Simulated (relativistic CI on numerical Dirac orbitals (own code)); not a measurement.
# Inner-shell lines of Fr75+

These numbers are calculated, not measured: Dirac-Coulomb-Breit CI, separate exchange-only KLI orbitals for each configuration, model QED (radiative potential, 1s self-energy scaled to tabulated hydrogen-like ionisation energies), unscaled Slater integrals (own radial code, finite nucleus).

Configuration list (outside the closed core 1s2 2p6): 2s²3s², 2s3s²3p, 2s3s²4p, 2s²3s3p, 2s3s3p², 2s3s3p4p. Levels of other configurations are missing.

The table holds the strongest lines. The upper levels have an inner-shell vacancy. Auger decay, open to those above the ionisation limit, is not computed, and radiative decays to configurations outside the model are missing too. Absolute energies can be off by a few tenths of a per cent, so close lines can change order. LS names give the leading component, which can be well under half, for lower levels too. Brackets number the levels in order of energy.

```csv
λ (Å),Upper,Lower,A (s⁻¹),gA (s⁻¹)
0.815572,2s3s3p² ⁵P2 [12],2s²3s3p ³P°2 [4],3.65e+14,1.83e+15
0.815523,2s3s3p² ³D2 [15],2s²3s3p ¹P°1 [5],2.10e+14,1.05e+15
0.814892,2s3s3p² ⁵P1 [8],2s²3s3p ³P°1 [3],8.26e+14,2.48e+15
0.814336,2s3s3p² ³D1 [17],2s²3s3p ¹P°1 [5],7.15e+14,2.14e+15
0.81423,2s3s3p² ³D3 [13],2s²3s3p ³P°2 [4],8.39e+14,5.88e+15
0.814193,2s3s3p² ³P1 [14],2s²3s3p ³P°2 [4],7.05e+14,2.11e+15
0.814082,2s3s²3p ³P°1 [7],2s²3s² ¹S0 [1],8.65e+14,2.59e+15
0.813765,2s3s3p² ⁵P1 [8],2s²3s3p ³P°0 [2],4.28e+14,1.28e+15
0.813194,2s3s3p² ¹D2 [19],2s²3s3p ¹P°1 [5],6.20e+14,3.10e+15
0.812937,2s3s3p² ³D2 [15],2s²3s3p ³P°2 [4],3.91e+14,1.95e+15
0.81243,2s3s3p² ³P0 [9],2s²3s3p ³P°1 [3],1.32e+15,1.32e+15
0.773504,2s3s3p² ⁵P3 [20],2s²3s3p ³P°2 [4],2.75e+14,1.92e+15
0.773195,2s3s3p² ³P1 [14],2s²3s3p ³P°0 [2],7.49e+14,2.25e+15
0.773077,2s3s3p² ³D2 [15],2s²3s3p ³P°1 [3],9.04e+14,4.52e+15
0.77248,2s3s3p² ¹P1 [23],2s²3s3p ¹P°1 [5],1.27e+15,3.81e+15
0.772355,2s3s²3p ¹P°1 [11],2s²3s² ¹S0 [1],9.78e+14,2.93e+15
0.772138,2s3s3p² ³P2 [21],2s²3s3p ³P°2 [4],1.28e+15,6.39e+15
0.772064,2s3s3p² ³P0 [16],2s²3s3p ³P°1 [3],9.33e+14,9.33e+14
0.77201,2s3s3p² ³D1 [17],2s²3s3p ³P°1 [3],7.16e+14,2.15e+15
0.771672,2s3s3p² ³P2 [24],2s²3s3p ¹P°1 [5],2.26e+14,1.13e+15
0.770864,2s3s3p² ³S1 [22],2s²3s3p ³P°2 [4],6.21e+14,1.86e+15
0.622226,2s3s3p4p ³D2 [30],2s²3s3p ³P°1 [3],3.16e+14,1.58e+15
0.621526,2s3s3p4p ³D3 [45],2s²3s3p ³P°2 [4],3.24e+14,2.27e+15
0.62096,2s3s²4p ³P°1 [26],2s²3s² ¹S0 [1],3.44e+14,1.03e+15
0.620677,2s3s3p4p ³D2 [51],2s²3s3p ¹P°1 [5],2.71e+14,1.36e+15
0.611733,2s3s3p4p ³D2 [39],2s²3s3p ³P°1 [3],2.45e+14,1.23e+15
0.611682,2s3s3p4p ³D1 [40],2s²3s3p ³P°1 [3],3.74e+14,1.12e+15
0.611583,2s3s3p4p ³D1 [37],2s²3s3p ³P°0 [2],3.85e+14,1.15e+15
0.611493,2s3s3p4p ³P2 [53],2s²3s3p ³P°2 [4],2.21e+14,1.11e+15
0.611336,2s3s3p4p ³D3 [54],2s²3s3p ³P°2 [4],2.62e+14,1.84e+15
0.611269,2s3s3p4p ³D2 [60],2s²3s3p ¹P°1 [5],2.14e+14,1.07e+15
0.611205,2s3s3p4p ³P1 [55],2s²3s3p ³P°2 [4],4.11e+14,1.23e+15
0.610794,2s3s²4p ¹P°1 [35],2s²3s² ¹S0 [1],4.51e+14,1.35e+15
0.610676,2s3s3p4p ¹P1 [63],2s²3s3p ¹P°1 [5],3.29e+14,9.88e+14
0.610499,2s3s3p4p ³D2 [43],2s²3s3p ³P°1 [3],1.85e+14,9.25e+14
```

The calculation behind this took 0.21 s of wall time on one thread (processor not recorded).
